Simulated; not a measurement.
Results of a calculation; reference values are marked as such.
Problem. Code: a radial shooting solver on a logarithmic mesh with Libxc functionals. Model: scalar-relativistic Kohn-Sham, LB94 model potential, spin-polarised, spherical densities, finite nucleus; open shells are filled with parallel spins first; Fermi nuclear charge, rms radius of each element as measured or else 0.836 A^(1/3) + 0.57 fm. Response by self-consistent Sternheimer equations with the Hartree and adiabatic LDA kernel, the relativistic mass of each level held fixed and spin-orbit coupling left out. Estimate the static dipole polarisabilities of F6+ ([He] 2s1) and F4+ ([He] 2s2 2p1) and the C6 coefficients of the three pairs.

Solution. alpha = 0.6359 and 0.8017 bohr^3; C6 = 0.1646 (F6+-F6+), 0.2748 (F6+-F4+), 0.5099 (F4+-F4+) hartree bohr^6.

Cost: of two timed runs behind this, the shorter needed 0.15 s of wall time and the longer 0.25 s, on one thread (processor not recorded).
